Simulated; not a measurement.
An input meant for [TaO2(OH)2]- (TaO₄H₂⁻) (charge -1, singlet).

```yaml
crystal:
  periodic: [false, false, false]
  atoms:
    - {symbol: Ta, position_ang: [0.405694, 0.187210, 0.866856]}
    - {symbol: O, position_ang: [0.635240, 0.901303, 4.748486]}
    - {symbol: O, position_ang: [4.017608, 0.175072, -0.740798]}
    - {symbol: O, position_ang: [-1.983230, 3.371093, -1.062472]}
    - {symbol: H, position_ang: [-1.179862, 4.213227, -2.851037]}
    - {symbol: O, position_ang: [-1.433907, -3.783276, 0.220591]}
    - {symbol: H, position_ang: [-0.461544, -5.064650, -1.181625]}
basis:
  gaussian: {orbitals: def2-mTZVP}
total_charge: -1
hamiltonian: {xc: {name: SPW92}}
scf: {omitted_lower_state_checks: [starts]}
output: {forces: true}
```

```sh
$ dft run in.yaml --threads 4 --pin off --events-out ev --progress --plain --max-ram 3916MiB
```

Output, abridged:

```
Functional definition: SPW92
1033 factors; their error is unknown
mean field evaluation 1: about -9583.9041 eV, gradient 1.4e2 eV
mean field evaluation 2: about -7559.2109 eV, gradient 5.9e2 eV
mean field evaluation 4: about -8613.4426 eV, gradient 4.5e2 eV
mean field evaluation 8: about -9682.7123 eV, gradient 1.3e1 eV
mean field evaluation 16: about -9683.9851 eV, gradient 9.0e-2 eV
mean field evaluation 32: about -9683.9859 eV, gradient 2.8e-6 eV
mean field -9683.98593402 eV, -355.8799190337 hartree, gradient 2.8e-6 eV, S^2 0.000000; 0 other end points of the search recorded, 0 dependent functions left out
reference -9683.98599501 eV, -355.8799212750 hartree; 24, 24 occupied and 114, 114 virtual orbitals, 1033 factors
Total energy: -9683.98599501 eV, -355.8799212750 hartree
Atom 0 at     0.405694     0.187210     0.866856 Å, force     0.715544     0.120495     0.367506 eV/Å
Atom 1 at     0.635240     0.901303     4.748486 Å, force    -0.086881    -0.185064    -0.994349 eV/Å
Atom 2 at     4.017608     0.175072    -0.740798 Å, force    -0.942192    -0.002279     0.388948 eV/Å
Atom 3 at    -1.983230     3.371093    -1.062472 Å, force     1.230570     0.899647    -2.247494 eV/Å
Atom 4 at    -1.179862     4.213227    -2.851037 Å, force    -1.050575    -1.168608     2.420697 eV/Å
Atom 5 at    -1.433907    -3.783276     0.220591 Å, force     1.417493    -1.430563    -1.822245 eV/Å
Atom 6 at    -0.461544    -5.064650    -1.181625 Å, force    -1.283959     1.766372     1.886937 eV/Å
Dipole moment:    -0.067901    -0.070815    -0.365201 e Å
Checks for a lower state left out: starts
```

In this input the geometry is stretched to more than twice its size. The run converged. The result belongs to that input, not to the species as meant.

In the def2 sets Ta takes a core potential; there is no spin–orbit coupling. The highest occupied level of an anion often lies above zero with these methods, and sets without diffuse functions describe the outer electron poorly.

Time and hardware: the calculation behind this (7 atoms in its input) took 4.2 s (wall time) on 4 threads of Arm Neoverse N1. The host was shared, and the program was a development build.
